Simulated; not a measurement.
Po II, configuration [Hg] 6p3. All-electron calculation, scalar-relativistic Kohn-Sham, SCAN, spin-unpolarised, spherical densities, finite nucleus; meta-GGA in the generalised Kohn-Sham scheme; Fermi nuclear charge, rms radius 5.5628 fm. Program: a radial shooting solver on a logarithmic mesh with Libxc functionals.

Radial electron density D(r) = 4 pi r^2 rho(r):

```
   r/bohr * D(r) (the largest magnitude, 161, reaches the edge; | marks zero)
0.0008115 |   *
0.0009448 |   *
   0.0011 |    *
  0.00128 |      *
 0.001491 |       *
 0.001735 |         *
  0.00202 |           *
 0.002352 |              *
 0.002738 |                *
 0.003187 |                    *
 0.003711 |                       *
  0.00432 |                          *
 0.005029 |                              *
 0.005854 |                                 *
 0.006761 |                                    *
 0.007871 |                                      *
 0.009163 |                                       *
  0.01067 |                                       *
  0.01242 |                                       *
  0.01446 |                                     *
  0.01683 |                                    *
  0.01959 |                                   *
  0.02281 |                                    *
  0.02655 |                                      *
  0.03091 |                                           *
  0.03599 |                                                *
   0.0419 |                                                     *
  0.04877 |                                                      *
  0.05678 |                                                    *
   0.0661 |                                               *
  0.07695 |                                           *
  0.08958 |                                          *
   0.1043 |                                             *
   0.1214 |                                                  *
   0.1413 |                                                  *
   0.1645 |                                             *
   0.1916 |                                    *
    0.223 |                              *
   0.2596 |                             *
   0.3022 |                                 *
   0.3518 |                                  *
   0.4096 |                              *
   0.4768 |                      *
   0.5551 |              *
   0.6462 |           *
   0.7523 |         *
   0.8689 |        *
    1.011 |      *
    1.178 |    *
    1.371 |   *
    1.596 | *
    1.858 | *
    2.163 |*
    2.518 |*
    2.931 |*
    3.412 *
    3.973 *
    4.625 *
    5.384 *
    6.268 *
    7.297 *
    8.495 *
```

D(r) has 4 maxima, at r = 0.0102, 0.0480, 0.134, 0.341 bohr, and minima at 0.0199, 0.0854, 0.242 bohr, inside which lie 1.87, 10.96, 30.10 electrons.

Run time: the run behind this took 0.16 s on one thread (processor not recorded).
